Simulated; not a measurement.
Trial structure: Iminoborane (intended: SMILES B=N), every atom displaced at random, sigma 0.30 A.

```xyz
4

B      0.8338     0.3490    -0.0379
N     -0.4625    -0.3285    -0.1442
H      1.2563    -0.3649     0.3177
H     -1.6276     0.3444    -0.1356
```
Charge 0, spin multiplicity 1.

The numbers are results of PBE/def2-TZVP, restricted as run, not measurements.

After 9 energy evaluations the energy has fallen by 135.4 kcal/mol and the intended bonds are there. Against the start: Newly counted as bonds: N2–H4 (1.35 → 1.00 Å). The end point (C∞v): minimum.

Final geometry:
```xyz
4

B      0.5603    -0.0908     0.1044
N     -0.6463     0.1047    -0.1205
H      1.7027    -0.2759     0.3172
H     -1.6167     0.2620    -0.3010
```

Bonds are judged by distance (1.2 times the sum of covalent radii, 1.32 for bridging hydrogen, 1.5 where pieces are held stiffly; atoms across a flat four-ring of two O, N, S or halogen bridges, and doubly bridged s-block atoms, are not joined).
